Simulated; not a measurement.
Values are calculated unless marked as measured or tabulated.
All-electron atom: Cm91+ in [He] 2s2 2p1 (the NIST ground configuration).

Code: a radial shooting solver on a logarithmic mesh with Libxc functionals. Model: scalar-relativistic Kohn-Sham, exchange-only LDA, spin-polarised, spherical densities, point nucleus; open shells are filled with parallel spins first (spin-orbit coupling, left out, can overturn this in heavy ions).

Energy parts (hartree):
total: -14498.1041
kinetic: 19644.0478
electron-nucleus: -34423.1201
Hartree: 382.7079
exchange: -101.7396

Orbitals (lengths in bohr, moments of r in powers of bohr; r(90%) holds 90 % of the orbital's charge):
| orbital | occ. | eigenvalue (hartree) | r(90%) | <r^4> |
|---|---|---|---|---|
| 1s up | 1 | -5197.705 | 0.0237 | 1.526e-07 |
| 1s down | 1 | -5196.504 | 0.0237 | 1.525e-07 |
| 2s up | 1 | -1305.902 | 0.0812 | 0.00001803 |
| 2s down | 1 | -1303.738 | 0.0812 | 0.00001808 |
| 2p up | 1 | -1145.460 | 0.0791 | 0.00001620 |
| 2p down | 0 | -1143.059 | 0.0792 | 0.00001626 |

The highest occupied level is 2p up at -31170 eV. Spin moment in Bohr magnetons: 1.

Timing: the calculation behind this took 0.08 s (wall time) on one thread (processor not recorded).
